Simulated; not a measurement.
Gas-phase electronic energies from the program, PBE0-D4/def2-TZVP geometries. CBS: MP2 limit from def2 TZ/QZ plus the TZ coupled-cluster correction, frozen cores. This one scheme is used for every species. DFT in def2-TZVPP. For Se outer-core shells are correlated without core-valence functions, which leaves a few kJ/mol of doubt a bond. Scalar relativity is left out up to krypton. Each species was taken in one conformer, which may not be the lowest.

Reaction (formal exchange of groups at a C–F bond): `NC(F)[SeH]` + `C=C` → `C=CC(N)[SeH]` + H–F

```csv
level,ΔE (kcal/mol)
PBE-D4,-7.2
r2SCAN,-5.6
```

Q: What does CCSD(T)/CBS give? (Best estimate.)

A: the program gave: -11.3 kcal/mol. The listed levels differ from it by 4.1, 5.7 kcal/mol.

Largest T1 diagnostic among the species: 0.011.

From PBE to PBE0 (25 % exact exchange), in def2-TZVPP and without D4, ΔE moves by −1.5 kcal/mol. In def2-TZVPP, CCSD(T) changes the Hartree–Fock value by −6.7 kcal/mol (the triples alone add −0.6 kcal/mol) and MP2 changes it by −10.1 kcal/mol. The D4 term adds −2.9 kcal/mol with B3LYP and −1.6 kcal/mol with PBE0; it sums over pairs of atoms, weighted by their polarisabilities, and B3LYP, whose exchange is more repulsive, gets the larger term.

B3LYP here is the variant with VWN-RPA as its local correlation; programs differ in this.

CCSD(T)/CBS has its own doubt, a few kJ/mol and more with outer-core shells, so smaller differences from it don't rank the levels.

Wall times of runs on species here (2 to 12 atoms): PBE-D4/def2-TZVPP single point (4 runs), 0.2 to 1.6 s each; CCSD(T)/def2-TZVPP single point (4 runs), 0.25 s to 1.8 min each. They ran on 2 to 4 threads of various AMD EPYC and Intel Xeon processors (where recorded). Some hosts were shared, so the times are rough. The program was a development build.
